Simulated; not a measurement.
Results of a calculation; reference values are marked as such.
Er, 68 electrons, occupied as [Xe] 4f12 6s2 (the NIST ground configuration). Code: a radial shooting solver on a logarithmic mesh with Libxc functionals. Model: scalar-relativistic Kohn-Sham, RPBE, spin-polarised, spherical densities, point nucleus; open shells are filled with parallel spins first (spin-orbit coupling, left out, can overturn this in heavy ions).

Unscreened Slater integrals over Kohn-Sham orbitals (cm^-1). They are taken over the spin-up orbitals.

\begin{tabular}{lr}
integral & value \\ \hline
F0(6s,6s) & 49063 \\
F0(6s,4f) & 64406 \\
G3(6s,4f) & 1991.6 \\
F0(6s,5p) & 62125 \\
G1(6s,5p) & 4096.4 \\
F0(4f,4f) & 254390 \\
F2(4f,4f) & 117340 \\
F4(4f,4f) & 72986 \\
F6(4f,4f) & 52337 \\
F0(4f,5p) & 159150 \\
F2(4f,5p) & 53816 \\
G2(4f,5p) & 29272 \\
G4(4f,5p) & 22105 \\
F0(5p,5p) & 132850 \\
F2(5p,5p) & 71101 \\
\end{tabular}

Derived for the open shells (J is the average intra-shell exchange parameter used in DFT+U). 4f: F4/F2 = 0.622, F6/F2 = 0.446, J = (286 F2 + 195 F4 + 250 F6)/6435 = 9460 cm^-1.

Run time: the calculation behind this took 0.71 s (wall time) on one thread of Intel Xeon Platinum 8488C. The host was shared with other jobs, which can slow a run.
